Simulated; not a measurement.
Consider the substitution at a C–B bond: `CB(C)C=S` + H₂S → `S=CS` + `CBC`.

Computed with an electronic-structure code on PBE0-D4/def2-TZVP structures; ΔE is electronic, products minus reactants. CCSD(T)/CBS is the MP2 limit (def2-TZVPP, def2-QZVPP) plus CCSD(T) − MP2 in def2-TZVPP, frozen cores. This one scheme is used for every species. Functionals use def2-TZVPP. One conformer a species, not always the lowest.

`CB(C)C=S`:

Cartesian coordinates in Å:
```
C 0.633 -0.080 1.370
B -0.120 -0.025 -0.004
C 0.262 1.003 -1.119
C -1.255 -1.052 -0.258
S -0.779 -2.423 -0.977
H 0.019 -0.407 2.212
H 1.136 0.857 1.619
H 1.418 -0.839 1.249
H -0.357 1.897 -0.948
H 0.042 0.659 -2.131
H 1.301 1.333 -1.057
H -2.300 -0.923 0.043
```

H₂S:

Cartesian coordinates in Å:
```
S -0.610 -0.010 0.107
H 0.159 -0.396 -0.921
H 0.451 0.406 0.814
```

`S=CS`:

Cartesian coordinates in Å:
```
S -1.308 -1.100 -0.283
C -0.396 0.231 -0.287
S 1.150 0.482 0.423
H -0.726 1.146 -0.784
H 1.280 -0.758 0.932
```

`CBC`:

Z-matrix (Å, degrees):
```
C
B 1 1.558
H 1 1.093 2 113.7
H 1 1.102 2 105.5 3 114.6
H 1 1.092 2 115.1 3 -128.0
C 2 1.557 1 123.5 3 143.0
H 2 1.204 1 118.3 3 -36.9
H 6 1.102 2 105.4 1 -101.6
H 6 1.093 2 113.8 1 143.8
H 6 1.093 2 115.0 1 15.7
```

Problem. Is it downhill or uphill in electronic energy at CCSD(T)/CBS, and by how much? (An estimate is asked.)

Solution. The program gave: Uphill: ΔE = +31.2 kJ/mol.

Problem. What do these levels give: PBE-D4, r2SCAN-D4, PBE0-D4, ωB97X-V, ωB97M-V, B2PLYP, PBE0, MP2/def2-TZVPP, CCSD/def2-TZVPP, CCSD(T)/def2-TZVPP, HF/CBS(def2), CCSD/CBS(def2)? (An estimate is asked.)

Solution. The program gave: PBE-D4 16.7, r2SCAN-D4 19.0, PBE0-D4 22.2, ωB97X-V 27.1, ωB97M-V 28.6, B2PLYP 21.7, PBE0 19.0, MP2/def2-TZVPP 26.7, CCSD/def2-TZVPP 35.1, CCSD(T)/def2-TZVPP 32.9, HF/CBS(def2) 32.0, CCSD/CBS(def2) 33.4 kJ/mol.

Largest T1 diagnostic among the species: 0.018.

The D4 term adds +5.0 kJ/mol with B3LYP and +3.2 kJ/mol with PBE0; it sums over pairs of atoms, weighted by their polarisabilities, and B3LYP, whose exchange is more repulsive, gets the larger term. From PBE to PBE0 (25 % exact exchange), in def2-TZVPP and without D4, ΔE moves by +5.6 kJ/mol.

B3LYP here is the variant with VWN-RPA as its local correlation; programs differ in this.

Wall-clock times of runs on species here (3 to 12 atoms): PBE-D4/def2-TZVPP single point (4 runs), 0.2 to 2.8 s each on 2 to 4 threads; r2SCAN-D4/def2-TZVPP single point (4 runs), 0.45 to 4.9 s each on 2 to 4 threads; wB97X-V/def2-TZVPP single point (4 runs), 0.45 to 8.5 s each on 2 to 4 threads; wB97M-V/def2-TZVPP single point (4 runs), 0.7 to 12 s each on 2 to 4 threads; MP2/def2-QZVPP single point (3 runs), 7 to 29 s each on 2 to 4 threads; PBE0-D4/def2-TZVP vibrational analysis (3 runs), 2.9 to 88 s each on 2 threads. The processor was Arm Neoverse V1 (where recorded). Some hosts were shared, and the program was a development build.
